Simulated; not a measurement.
Reaction (isomerisation): `[CH3][Zn][SiH2]N` → `N[CH]([SiH3])[ZnH]`

Computed with an electronic-structure code on PBE0-D4/def2-TZVP structures; ΔE is electronic, products minus reactants. CBS: MP2 limit from def2 TZ/QZ plus the TZ coupled-cluster correction, frozen cores. DFT in def2-TZVPP. Scalar relativity is left out up to krypton. One conformer a species, not always the lowest.

(1) Is it downhill or uphill in electronic energy at CCSD(T)/CBS, and by how much? (An estimate is asked.)

(2) What do these levels give: ωB97M-V, B2PLYP, PBE, MP2/def2-TZVPP, HF/def2-QZVPP, SCS-MP2/def2-QZVPP? (Best estimate.)

Largest T1 diagnostic among the species: 0.014.

## Answers

(1) The calculation gave: Uphill: ΔE = +167.5 kJ/mol.

(2) The calculation gave: ωB97M-V 163.9, B2PLYP 167.6, PBE 162.6, MP2/def2-TZVPP 164.8, HF/def2-QZVPP 173.0, SCS-MP2/def2-QZVPP 165.8 kJ/mol.

In def2-TZVPP, CCSD(T) changes the Hartree–Fock value by −11.6 kJ/mol (the triples alone add −2.9 kJ/mol) and MP2 by −8.0 kJ/mol. The D4 term adds −7.7 kJ/mol with B3LYP and −4.0 kJ/mol with PBE0; it sums over pairs of atoms, weighted by their polarisabilities, and B3LYP, whose exchange is more repulsive, gets the larger term.

B3LYP here is the variant with VWN-RPA as its local correlation; programs differ in this.

Wall-clock times of runs on species here (11 atoms): PBE0-D4/def2-TZVPP single point (2 runs), 3.4 to 4 s each; B97M-V/def2-TZVPP single point, 9.5 s; PBE0-D4/def2-TZVP relaxation (2 runs), 31 to 33 s each; PBE0-D4/def2-TZVP vibrational analysis, 2.3 min. They ran on 4 threads of Arm Neoverse V1 or Arm Neoverse V2. The hosts were shared with other jobs. The program was a development build.
